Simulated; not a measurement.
The geometry has C3v symmetry (within 0.05 Å) and had no frequency check at the DFT level, so a distortion to lower symmetry isn't ruled out.

Cartesian coordinates (Å):
```xyz
56

Al    -0.6395    -0.5376    -0.7961
As     0.7043     0.5921     0.8859
As    -2.2649    -2.0228     0.3436
As    -1.8320     1.1696    -2.1402
Al    -0.7419     1.9546     2.3874
As     0.8614    -1.8666    -2.2537
Al     1.9389    -1.0658     2.2749
Al     2.3660     2.1056    -0.1879
Al    -3.8736    -0.8451     1.8503
Al    -3.4042     2.6121    -0.8417
As    -2.3375     0.3158     3.3842
As    -1.9011     3.5565     0.8644
Al    -1.2329    -3.8200     1.7401
Al    -0.3499     2.7613    -3.3684
As     0.1591    -2.4966     3.2800
As     0.9924     3.6989    -1.5298
Al     2.1532    -3.6504    -1.0752
Al     2.5718    -0.5333    -3.4923
As     3.3329    -2.3421     0.6447
As     3.7314     0.6103    -1.6459
As    -4.8345     0.9459     0.3755
Al    -1.3224    -1.3591     4.9982
Al    -0.4093     5.3277    -0.1769
As     0.3743    -4.9234     0.1573
As     1.2177     1.2535    -4.6233
Al     5.2303    -1.0297    -0.4160
H     -3.0929    -2.7176    -0.7359
H     -2.6654     0.4376    -3.1905
H      0.0841     2.7230     3.5171
H     -0.0040    -2.5639    -3.3017
H      2.8416    -0.3836     3.4013
H      3.2789     2.8755     0.8713
H     -5.0188    -1.7900     2.4353
H     -4.2879     3.5837    -1.7487
H     -3.2929     1.1553     4.2328
H     -2.8683     4.3282     1.7624
H     -2.2854    -4.8690     2.3216
H     -1.1352     3.7375    -4.3573
H      0.9094    -3.5790     4.0569
H      2.0064     4.5672    -2.2758
H      2.9777    -4.6038    -2.0544
H      3.4093    -1.3859    -4.5502
H      4.0157    -3.4304     1.4735
H      4.6859     1.5456    -2.3896
H     -5.8208     0.3167    -0.6051
H     -5.8552     1.7253     1.1989
H     -0.4021    -0.5829     6.0528
H     -2.4741    -2.3987     5.4102
H      0.5049     5.9755     0.9680
H     -1.2984     6.1836    -1.2028
H     -0.4043    -5.7869    -0.8320
H      1.0560    -6.0625     0.9090
H      0.4981     0.6608    -5.8317
H      2.1875     2.1424    -5.3951
H      6.0272    -0.2452     0.7314
H      5.9333    -1.9695    -1.5108
```
Charge 0, spin multiplicity 1.

### Question
Estimate the HOMO–LUMO gap, total energy and dipole moment that PBE0-D3(BJ)/def2-SVP // PBE-D3(BJ)/def2-SVP returns for this input.

### Answer

The HOMO–LUMO gap comes out as 5.36 eV, the total energy comes out as -876954.00 eV and the dipole moment is 10.05 D.
